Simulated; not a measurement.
Program: an electronic-structure code.

The input (input.yaml):

```yaml
crystal:
  lattice:
    - [0.0, 5.43, 5.43]
    - [5.43, 0.0, 5.43]
    - [5.43, 5.43, 0.0]
  atoms:
    - { symbol: Si, position: [-7.364e-05, 8.653e-05, -0.00018048] }
    - { symbol: Si, position: [0.12432568, 0.12397515, 0.12587102] }
    - { symbol: Si, position: [-4.37e-06, 0.00012497, 0.50020286] }
    - { symbol: Si, position: [0.12455954, 0.12494388, 0.62532093] }
    - { symbol: Si, position: [-0.00407028, 0.50143793, 0.00125046] }
    - { symbol: Si, position: [0.12455127, 0.62574769, 0.12589155] }
    - { symbol: Si, position: [0.00011441, 0.49944711, 0.50021791] }
    - { symbol: Si, position: [0.12472875, 0.62579015, 0.62358976] }
    - { symbol: Si, position: [0.5017978, -0.00512392, 0.00158218] }
    - { symbol: Si, position: [0.62558967, 0.12441778, 0.12596298] }
    - { symbol: Si, position: [0.49906534, 0.00033691, 0.50028298] }
    - { symbol: Si, position: [0.62566272, 0.12456207, 0.62378246] }
    - { symbol: Si, position: [0.50213649, 0.50213524, 0.00180409] }
    - { symbol: Si, position: [0.62644565, 0.6254404, 0.12361097] }
    - { symbol: Si, position: [0.50239966, 0.50236161, 0.49304986] }
    - { symbol: Si, position: [0.62578816, 0.62601646, 0.62390353] }
    - { symbol: Cu, position: [0.37713936, 0.37556225, 0.87306665] }
magnetization:
  spin_polarized: true
basis:
  ecutwfc: 420.0
kpoints:
  mp_grid: { grid: [2, 2, 2] }
hamiltonian:
  xc: pbe
  pseudopotentials: { kind: paw, paw: { folder: soft_1 } }
scf:
  occupations: { method: gaussian, width: 0.05 }
  lower_state_search: "off"
  max_iter: 55
neb:
  images: 3
  f_tol: 0.05
  max_iterations: 8
  order_check: false
  max_displacement: 1.0
  optimiser: cg
  final_atoms:
    - { symbol: Si, position: [0.00254359, 0.00025888, -0.00352432] }
    - { symbol: Si, position: [0.12325542, 0.12277607, 0.1226255] }
    - { symbol: Si, position: [-0.00092144, -0.0008735, 0.50003578] }
    - { symbol: Si, position: [0.12463441, 0.12424884, 0.62672389] }
    - { symbol: Si, position: [-0.00119102, 0.50065215, -0.00038434] }
    - { symbol: Si, position: [0.12333722, 0.63086611, 0.12274411] }
    - { symbol: Si, position: [-0.0009075, 0.50157919, 0.50011593] }
    - { symbol: Si, position: [0.12505717, 0.6247898, 0.62527155] }
    - { symbol: Si, position: [0.50134051, -0.00132913, -0.00054408] }
    - { symbol: Si, position: [0.63325174, 0.1222366, 0.1220791] }
    - { symbol: Si, position: [0.50218206, -0.00096606, 0.4996774] }
    - { symbol: Si, position: [0.62478178, 0.12528451, 0.62514331] }
    - { symbol: Si, position: [0.50139067, 0.50031065, -0.00049827] }
    - { symbol: Si, position: [0.62450454, 0.62436832, 0.1266362] }
    - { symbol: Si, position: [0.49947552, 0.49970946, 0.50107353] }
    - { symbol: Si, position: [0.62479454, 0.62470976, 0.62517968] }
    - { symbol: Cu, position: [0.25373702, 0.25059259, 1.24448462] }
```

Run as:

```bash
$ dft run input.yaml --threads 2 --pin off --max-ram 5120MiB --backend cpu --events-out ev --progress --plain --runs-dir out
```

Task: What does the program answer?

Result: The input was rejected before any iteration.

```
Error: YAML parse error: error: line 43 column 14: unknown variant `cg`, expected one of quadratic_models, fire, lbfgs
  --> <input>:43:14
   |
41 |   order_check: false
42 |   max_displacement: 1.0
43 |   optimiser: cg
   |              ^ unknown variant `cg`, expected one of quadratic_models, fire, lbfgs
44 |   final_atoms:
45 |     - { symbol: Si, position: [0.00254359, 0.00025888, -0.00352432] }
```

Timing: the PBE path search behind this (17 atoms in its input) lasted 0.06 s of wall time on 2 threads of AMD EPYC (Zen 3). The host was shared, and the program was a development build.
